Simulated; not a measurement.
Problem. Coulomb parameter of the 5f shell of the uranium ion U2+ in the model configuration [Rn] 5f2 7p2, as a second difference U = [E(n + 1) + E(n - 1) - 2 E(n)] / (1)^2 with all orbitals relaxed. "Bare": the charge of the atom changes with n. "Screened": the 7p shell takes up the change at fixed total charge, which measures U(5f,5f) + U(7p,7p) - 2 U(5f,7p). All-electron calculation, scalar-relativistic Kohn-Sham, LDA (Slater exchange, Perdew-Wang correlation), spin-unpolarised, spherical densities, point nucleus. Program: a radial shooting solver on a logarithmic mesh with Libxc functionals. Estimate both.

Solution. U(bare) = 13.072 eV, U(screened by 7p) = 5.104 eV, against the Slater integral F0(5f,5f) = 18.407 eV with frozen orbitals.

Time and hardware: 5 timed runs behind this needed 0.15 to 0.16 s of wall time each (median 0.16 s), on one thread (processor not recorded).
